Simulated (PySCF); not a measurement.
Al(F)(Me)2(OH2) (C2H8AlFO), SMILES O.[CH3][Al]([CH3])[F] (of its parts, which are bonded in the computed structure), neutral, multiplicity 1. Atoms are numbered in the order given.

```xyz
13

Al     0.1851     0.1825     0.0494
F      1.0847    -0.6797    -1.1244
C      0.8715     0.0807     1.8772
H      1.2113    -0.9377     2.1327
H      0.1161     0.3770     2.6260
H      1.7372     0.7521     2.0167
C     -0.8356     1.7108    -0.6474
H     -1.6799     1.9945     0.0070
H     -1.2422     1.5313    -1.6590
H     -0.1958     2.6077    -0.7264
O     -1.1978    -1.3068    -0.1217
H     -2.0250    -1.0264    -0.5433
H     -0.7225    -1.8477    -0.7806
```

Geometry optimised at B3LYP-D3(BJ)/def2-SVP. The structure was generated by enumeration; whether it is a known compound was not checked.

Method: PBE0/def2-TZVP (PySCF).

ESP charges are fitted to the potential on shells at 1.4 to 2.0 van der Waals radii. Atomic charges (e):

```
atom  meta-Löwdin    IAO  Löwdin  ESP fit  Mulliken
----  -----------  -----  ------  -------  --------
Al1          1.03   1.22   -0.17     1.19      0.66
F2            [?]  -0.61   -0.09    -0.55     -0.42
C3            [?]  -0.84   -0.50    -0.87     -0.63
H4            [?]   0.15    0.14     0.17      0.13
H5            [?]   0.15    0.13     0.16      0.13
H6            [?]   0.15    0.14     0.16      0.13
C7            [?]  -0.84   -0.51    -1.02     -0.65
H8            [?]   0.14    0.13     0.20      0.13
H9            [?]   0.14    0.13     0.18      0.13
H10           [?]   0.16    0.14     0.22      0.14
O11         -0.57  -0.61    0.02    -0.69     -0.50
H12          0.38   0.40    0.21     0.43      0.37
H13          0.39   0.40    0.22     0.41      0.38
```

Question: Fill in the missing entries. (An estimate is asked for; the answer gives what the named calculation found.)

Answer: 
- F2, meta-Löwdin: -0.59
- C3, meta-Löwdin: -0.68
- H4, meta-Löwdin: 0.12
- H5, meta-Löwdin: 0.12
- H6, meta-Löwdin: 0.13
- C7, meta-Löwdin: -0.69
- H8, meta-Löwdin: 0.12
- H9, meta-Löwdin: 0.11
- H10, meta-Löwdin: 0.13
